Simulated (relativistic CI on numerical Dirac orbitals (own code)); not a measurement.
# Rf²⁺: what numerical and physical settings do to a radial Dirac CI calculation

Reference input:

```
atom Rf  Z=104  charge=2  electrons=102
nucleus A=267  rms_radius_fm=5.9532
hamiltonian dirac-coulomb  breit=on  qed=on  c_scale=1
orbitals kli  potential=per-configuration
slater_scale 1
correlation none
mixing on
grid step=0.0125 r_max=107.9
scf mixing=0.4 start=green max_iterations=150 tolerance=2e-08 node_fill=0.05
configurations
  [Rn] 5f14 7s2
  [Rn] 5f14 6d 7s
  [Rn] 5f14 6d2
end
```

Computed lowest total energy -38589.69524 Ha, first excitation 6634.9 cm⁻¹, 39 SCF steps. Runs with settings changed; * marks those that are bad on purpose (the QED terms keep the true α when c is scaled):

| Changed | Outcome | Lowest level | ΔE (Ha) | First excitation (cm⁻¹) | SCF steps | Message |
| --- | --- | --- | --- | --- | --- | --- |
| node fill of the KLI weights 0.01, Slater scale 0.6, SCF tolerance 1e-10 | converged | 7s2 1S_0 | 0.0267 | 6014.0 | 48 |  |
| Slater scale 0.5 | converged | 7s2 1S_0 | 0.00996 | 5803.4 | 39 |  |
| iteration limit 30 | converged | 7s2 1S_0 | 0 | 6634.9 | 39 |  |
| Slater scale 0.6 | converged | 7s2 1S_0 | 0.00819 | 5919.4 | 39 |  |
| SCF mixing 0.001 * | converged | 7s2 1S_0 | -1.04e-08 | 6634.9 | 84 |  |
| speed of light × 0.4 * | not converged |  |  |  | 1 | SCF of 1s2 2s2 2p6 3s2 3p6 3d10 4s2 4p6 4d10 4f14 5s2 5p6 5d10 5f14 6s2 6p6 7s2 stopped: an orbital could not be found |

With so few configurations and no correlation, terms lie too far apart (by 10 to 50 % near neutrality), their order can be wrong, and levels of other configurations are missing.
